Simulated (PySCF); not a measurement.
Cards and structures have been mixed up. Pair them.

Structures:
1. `[BH3-][AsH3+]`
2. `C(=O)C(Br)=C`
3. `[H][In]([H])([H])<-[Se](C)C`
4. `[SiH3][N]([SiH3])[Ga@H-]([CH]=C)[NH3+]`
5. `C=CCN(C)/N=C\C`
6. `[NH2][GeH2][SiH3]`

Card P (geometry PBE0-D3(BJ)/def2-SVP):
* Rotational constants A, B, C: 2.163, 1.987, 1.230 GHz
* Static isotropic polarisability (CAM-B3LYP/def2-SVPD): 91.2 au
* Vertical ionisation energy (ΔSCF CAM-B3LYP/def2-SVPD): 7.74 eV
* HOMO energy (CAM-B3LYP/def2-SVPD): -7.18 eV
* Dipole moment (CAM-B3LYP/def2-SVPD): 1.62 D
* Strongest line among the 10 lowest singlet transitions (TDDFT CAM-B3LYP/def2-SVPD): S9 at 7.25 eV (171 nm, f = 0.169)

Card Q (geometry PBE0-D3(BJ)/def2-SVP):
- Rotational constants A, B, C: 4.331, 0.936, 0.880 GHz
- Static isotropic polarisability (CAM-B3LYP/def2-SVPD): 98.9 au
- Lowest triplet excitation (Tamm–Dancoff) (TDA CAM-B3LYP/def2-SVPD): 5.05 eV
- Dipole moment (CAM-B3LYP/def2-SVPD): 4.08 D
- Vertical ionisation energy (ΔSCF CAM-B3LYP/def2-SVPD): 9.39 eV

Card R (geometry PBE0-D3(BJ)/def2-SVP):
* Rotational constants A, B, C: 10.312, 2.938, 2.434 GHz
* Static isotropic polarisability (PBE0/def2-SVPD): 72.8 au
* Lowest triplet excitation (Tamm–Dancoff) (TDA PBE0/def2-SVPD): 5.44 eV
* Isotropic shieldings of nuclei other than C and H, by class (GIAO KT2/pcSseg-2): 260 (1 N), 458 (1 Si), 1464 (1 Ge) ppm
* Dipole moment (PBE0/def2-SVPD): 1.07 D
* HOMO energy (PBE0/def2-SVPD): -7.34 eV
* Lowest singlet excitation (TDDFT PBE0/def2-SVPD): 5.81 eV (213 nm, f = 0.008)

Card S (geometry PBE0-D3(BJ)/def2-SVP):
* Rotational constants A, B, C: 8.288, 1.744, 1.441 GHz
* Static isotropic polarisability (CAM-B3LYP/def2-SVPD): 61.0 au
* Vertical ionisation energy (ΔSCF CAM-B3LYP/def2-SVPD): 10.15 eV
* Point group: Cs
* Lowest singlet excitation (TDDFT CAM-B3LYP/def2-SVPD): 3.78 eV (328 nm, f = 0.000)
* Dipole moment (CAM-B3LYP/def2-SVPD): 1.68 D

Card T (geometry PBE0-D3(BJ)/def2-SVP):
- Rotational constants A, B, C: 52.774, 8.335, 8.335 GHz
- Static isotropic polarisability (CAM-B3LYP/def2-SVPD): 52.8 au
- Vertical ionisation energy (ΔSCF CAM-B3LYP/def2-SVPD): 11.10 eV
- Isotropic shieldings of nuclei other than C and H, by class (GIAO PBE0/pcSseg-1): 145 (1 B), 1623 (1 As) ppm
- Lowest singlet excitation (TDDFT CAM-B3LYP/def2-SVPD): 7.61 eV (163 nm, f = 0.072)
- Core binding energies (ΔSCF SCAN, pcX-2 on the ionised atom, pcseg-1 elsewhere, spin-free X2C): B1s 194.0 eV

Card U (geometry PBE0-D3(BJ)/def2-SVP):
- Rotational constants A, B, C: 1.693, 0.824, 0.699 GHz
- Static isotropic polarisability (CAM-B3LYP/def2-SVPD): 125.9 au
- Dipole moment (CAM-B3LYP/def2-SVPD): 4.78 D
- Lowest singlet excitation (TDDFT CAM-B3LYP/def2-SVPD): 5.82 eV (213 nm, f = 0.002)
- Isotropic shieldings of nuclei other than C and H, by class (GIAO PBE0/pcSseg-1): 235 (1 N), 266 (1 N), 399 (2 Si), 1479 (1 Ga) ppm

Each SMILES stands for a single optimised conformer of the isolated species (atoms past krypton carry core potentials, spin–orbit coupling is left out); the electronic structure was computed with PySCF and density fitting. NMR classes are plain means over equivalent atoms (diastereotopic ones count apart unless rotation or inversion swaps them), as if these changed places fast.

**Question.** Which card belongs to which structure?

**Answer.** P = 5, Q = 3, R = 6, S = 2, T = 1, U = 4. What ties each card to its structure:
- 1 (card T), AsBH6, monoisotopic mass 92.0 u, 2 heavy atoms: core lines of B; a prolate symmetric top with C = 8.335 GHz, the highest such constant on the cards; polarisability 52.8 au for 44 electrons.
- 2 (card S), C3H3BrO, monoisotopic mass 133.9 u, 5 heavy atoms: point group Cs; an asymmetric top with C = 1.441 GHz; polarisability 61.0 au for 64 electrons; dipole 1.68 D.
- 3 (card Q), C2H9InSe, monoisotopic mass 227.9 u, 4 heavy atoms: an asymmetric top with C = 0.880 GHz; polarisability 98.9 au for 104 electrons; dipole 4.08 D.
- 4 (card U), C2H13GaN2Si2, monoisotopic mass 190.0 u, 7 heavy atoms: an asymmetric top with C = 0.699 GHz, the lowest such constant on the cards; polarisability 125.9 au for 98 electrons; dipole 4.78 D.
- 5 (card P), C6H12N2, monoisotopic mass 112.1 u, 8 heavy atoms: an asymmetric top with C = 1.230 GHz; polarisability 91.2 au for 62 electrons; dipole 1.62 D.
- 6 (card R), GeH7NSi, monoisotopic mass 123.0 u, 3 heavy atoms: an asymmetric top with C = 2.434 GHz; polarisability 72.8 au for 60 electrons; dipole 1.07 D.

Run times: 16 timed runs behind this (inputs of 8 to 20 atoms) needed 2.7 s to 9.8 min of wall time each (median 43 s), on one thread of Arm Neoverse V2 (where recorded). For example: PBE0/pcSseg-1 NMR shielding (2 runs, 8 to 20 atoms), 4.1 to 48 s each; KT2/pcSseg-2 NMR shielding (10 atoms), 30 s; TDDFT PBE0/def2-SVPD (10 atoms), 39 s; PBE0-D3(BJ)/def2-SVP geometry optimisation (6 runs, 8 to 20 atoms), 8.3 s to 8.3 min each; TDDFT CAM-B3LYP/def2-SVPD (5 runs, 8 to 20 atoms), 27 s to 9.8 min each. The times give a sense of scale, and aren't a controlled comparison. Some hosts were shared with other jobs.
